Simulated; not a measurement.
# Energy profile

The step: CH₃AlCl₂ ([CH3][Al]([Cl])[Cl]) + H₂O → AlHCl₂O ([OH][Al]([Cl])[Cl]) + CH₄; bonds formed: C2–H5; dative contacts that become bonds: Al1–O6; bonds broken: Al1–C2, H5–O6 (atoms numbered as in the saddle structure below).

| atom | x (Å) | y (Å) | z (Å) |
| --- | --- | --- | --- |
| Al1 | -0.8300 | 0.5627 | -0.0056 |
| C2 | 1.1865 | 0.0522 | -0.1914 |
| Cl3 | -1.8813 | 0.4246 | -1.8232 |
| Cl4 | -1.0763 | 2.2895 | 1.1477 |
| H5 | 0.1935 | -0.8362 | 0.4147 |
| O6 | -0.9054 | -1.0267 | 0.8961 |
| H7 | 1.2520 | 0.5962 | -1.1433 |
| H8 | 1.7595 | 0.5948 | 0.5611 |
| H9 | 1.7091 | -0.8879 | -0.4027 |
| H10 | -1.4077 | -1.7690 | 0.5465 |

Electronic energies by CCSD(T) at an estimated basis limit (MP2 extrapolated from triple and quadruple zeta, plus CCSD(T) − MP2 in triple zeta), on PBE0-D4/def2-TZVP structures; CH$_{5}$AlCl$_{2}$O, closed shell; no counterpoise correction. Program: an electronic-structure code. Basis: def2-TZVPP and def2-QZVPP. Cores are frozen in the correlated methods. Extrapolation: Hartree–Fock as exp(−7.88 √X), correlation as X^−2.97.

**Question.** Give the profile in kcal/mol, counted from the separated reactants. (An estimate is asked for; the value comes from the calculation.)

**Answer.** By the calculation:
| point | kcal/mol |
| --- | --- |
| separated: CH$_{3}$AlCl$_{2}$ (linked as [CH3][Al]([Cl])[Cl]; Al1, C2, Cl3, Cl4, H7, H8, H9; singlet) + H$_{2}$O (H5, O6, H10; singlet) | 0.00 |
| start structure | -23.46 |
| saddle | -0.36 |
| end structure | -33.41 |
| separated: AlHCl$_{2}$O (linked as [OH][Al]([Cl])[Cl]; Al1, Cl3, Cl4, O6, H10; singlet) + CH$_{4}$ (C2, H5, H7, H8, H9; singlet) | -30.61 |

No T1 diagnostic of these runs exceeds 0.010.

The step is the kind of ligand exchange by which a precursor binds to a hydroxyl group, or is hydrolysed, in atomic layer deposition of oxides.

For scale, one of the runs: CCSD(T)/def2-TZVPP, 258 basis functions, launched by `dft run in.yaml --threads 8 --pin off --events-out ev --progress --plain --max-ram 19148MiB`. The run took 100 s on 8 CPU threads of an Intel Xeon (shared host), with 5.6 GiB of host memory at its peak.
